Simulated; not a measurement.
All-electron atom: the plutonium ion Pu55+ in [Kr] 4d3.

Calculated with a radial shooting solver on a logarithmic mesh with Libxc functionals: scalar-relativistic Kohn-Sham, SCAN, spin-polarised, spherical densities, finite nucleus; open shells are filled with parallel spins first (spin-orbit coupling, left out, can overturn this in heavy ions); meta-GGA in the generalised Kohn-Sham scheme; Fermi nuclear charge, rms radius 5.8948 fm.

Energy parts (hartree):
total: -27240.8669
kinetic: 32697.4729
electron-nucleus: -64687.0095
Hartree: 5117.7024
exchange-correlation: -369.0328

Orbitals (lengths in bohr, moments of r in powers of bohr; r(max) is where P^2 peaks):
orbital,occ.,eigenvalue (hartree),<r^4>,r(max),<r>
1s up,1,-4605.079,1.748e-07,0.007815,0.01322
1s down,1,-4605.068,1.748e-07,0.007815,0.01322
2s up,1,-958.9943,0.00002356,0.04668,0.05543
2s down,1,-958.8411,0.00002356,0.04668,0.05543
2p up,3,-810.3334,0.00002189,0.04014,0.05194
2p down,3,-810.1823,0.00002188,0.04013,0.05194
3s up,1,-322.8808,0.0007874,0.1315,0.1415
3s down,1,-322.7853,0.0007860,0.1316,0.1415
3p up,3,-281.2964,0.0009345,0.1345,0.1455
3p down,3,-281.1829,0.0009317,0.1345,0.1455
3d up,5,-247.3150,0.0007041,0.1099,0.1321
3d down,5,-247.1399,0.0007024,0.1100,0.1321
4s up,1,-150.3332,0.01158,0.2805,0.2850
4s down,1,-149.7105,0.01161,0.2804,0.2851
4p up,3,-135.0843,0.01439,0.2953,0.2991
4p down,3,-134.4786,0.01444,0.2952,0.2993
4d up,3,-121.4632,0.01474,0.2900,0.2969

The highest occupied level is 4d up at -3305.2 eV. For comparison, the ionisation energy in NIST's Atomic Spectra Database is 3366 eV (theoretical). In exact Kohn-Sham theory the highest level is minus the ionisation energy; the functional's error, spin-orbit coupling or QED terms that a run lacks, the filling of open shells and the uncertainty of a tabulated value can all part the two. Spin moment in Bohr magnetons: 3.

Empty levels of this run are not shown, since the potential may be unsettled where no density lies.

Timing: the calculation behind this needed 0.14 s (wall time) on one thread (processor not recorded).
